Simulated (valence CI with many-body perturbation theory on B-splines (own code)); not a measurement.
## Ladder of approximations for Cn⁹⁸⁺

Calculated by relativistic CI+MBPT: four valence electrons over a frozen Dirac-Fock core [Ne], a basis of 11 s, 11 p, 9 d, 7 f, 5 g, 2 h, 1 i functions for each j, with the one-electron correlation potential Σ1, the two-electron term Σ2, the three-electron term Σ3, Breit, model QED; selected CI, second order for the rest (own B-spline code, finite nucleus).

The last digits are not significant, and no measured levels were compared; by estimate large intervals hold to a few tenths of a per cent, small ones and those within an open d or f shell to about a per cent. The start configuration was taken from a lighter ion of the sequence.

Each rung adds one term. CI alone is the Dirac-Coulomb CI over the frozen core; QED comes last and gives the full result, which names the levels. Energies are above (3s^2 3p1/2^2) J=0 on the same rung, in eV.

Levels are named by their leading jj configuration (3d3/2^4 stands for four electrons in 3d with j = 3/2), which in mixed levels can hold well under half, so a name can repeat and another be missing. Letters in brackets count levels of one name in rising energy.

```
                         Level  CI alone    + Σ1    + Σ2    + Σ3  + Breit    Full
        (3s^2 3p1/2 3p3/2) J=1    3016.3  3017.0  3017.6  3017.6   2983.2  2982.7
        (3s^2 3p1/2 3p3/2) J=2    3031.0  3031.8  3032.3  3032.2   2995.9  2995.4
        (3s 3p1/2^2 3p3/2) J=2    3346.1  3346.4  3346.7  3346.8   3332.1  3313.4
        (3s 3p1/2^2 3p3/2) J=1    3382.5  3382.7  3382.9  3382.9   3364.1  3348.8
        (3s^2 3p1/2 3d3/2) J=2    3398.5  3398.8  3399.1  3398.9   3362.9  3355.5
        (3s^2 3p1/2 3d3/2) J=1    3489.9  3490.2  3489.5  3489.2   3461.3  3450.4
        (3s 3p1/2^2 3d3/2) J=1    3733.3  3733.1  3733.1  3732.9   3721.5  3695.8
        (3s 3p1/2^2 3d3/2) J=2    3749.2  3749.0  3748.9  3748.7   3735.5  3709.8
        (3s^2 3p1/2 3d5/2) J=2    3985.0  3985.7  3985.7  3985.4   3941.6  3935.7
        (3s^2 3p1/2 3d5/2) J=3    3993.2  3994.0  3994.0  3993.7   3946.7  3940.8
        (3s 3p1/2^2 3d5/2) J=3    4316.6  4316.9  4316.6  4316.3   4292.4  4267.8
        (3s 3p1/2^2 3d5/2) J=2    4341.8  4342.1  4341.8  4341.5   4319.2  4294.6
            (3s^2 3p3/2^2) J=2    6063.6  6065.1  6066.1  6066.0   5998.0  5996.8
            (3s^2 3p3/2^2) J=0    6095.8  6097.3  6098.3  6098.2   6032.6  6031.3
    (3s 3p1/2 3p3/2^2) J=2 [a]    6339.9  6340.9  6342.1  6342.1   6294.0  6275.1
        (3s 3p1/2 3p3/2^2) J=3    6378.1  6379.1  6380.0  6380.0   6328.1  6309.0
        (3s 3p1/2 3p3/2^2) J=0    6384.6  6385.7  6386.7  6386.7   6337.9  6321.0
    (3s 3p1/2 3p3/2^2) J=2 [b]    6411.3  6412.4  6413.1  6413.0   6356.7  6341.8
    (3s 3p1/2 3p3/2^2) J=1 [a]    6415.6  6416.7  6417.4  6417.3   6363.6  6348.0
    (3s 3p1/2 3p3/2^2) J=1 [b]    6440.2  6441.2  6441.5  6441.5   6394.6  6374.8
        (3s^2 3p3/2 3d3/2) J=3    6484.4  6485.5  6485.8  6485.6   6415.7  6407.5
        (3s^2 3p3/2 3d3/2) J=0    6500.5  6501.6  6501.6  6501.4   6440.2  6429.6
        (3s^2 3p3/2 3d3/2) J=1    6501.9  6503.0  6502.9  6502.7   6441.7  6429.7
        (3s^2 3p3/2 3d3/2) J=2    6504.8  6505.9  6505.7  6505.5   6445.7  6432.2
(3s 3p1/2 3p3/2 3d3/2) J=2 [a]    6700.5  6701.1  6702.0  6702.0   6656.6  6629.8
    (3s 3p1/2 3p3/2 3d3/2) J=0    6706.9  6707.5  6708.4  6708.4   6664.7  6638.2
(3s 3p1/2 3p3/2 3d3/2) J=1 [a]    6712.4  6713.0  6713.8  6713.7   6667.6  6641.4
(3s 3p1/2 3p3/2 3d3/2) J=3 [a]    6726.1  6726.7  6727.5  6727.4   6677.3  6651.1
    (3s 3p1/2 3p3/2 3d3/2) J=4    6759.8  6760.4  6761.0  6760.9   6707.0  6680.7
         (3p1/2^2 3p3/2^2) J=2    6752.4  6752.9  6753.2  6753.2   6715.6  6683.8
(3s 3p1/2 3p3/2 3d3/2) J=2 [b]    6777.2  6777.8  6778.2  6778.0   6726.2  6701.9
```

(1) How does the ionisation energy move along the ladder, and which term matters most?

## Answers

(1) CI alone 19397, + Σ1 19399, + Σ2 19399, + Σ3 19399, + Breit 19344, + QED 19338 eV. The largest step is Breit, -55 eV.

Time and hardware: the run behind this needed 3.1 min of wall time on one thread of Arm Neoverse V2. The host was shared, so the time is rough.
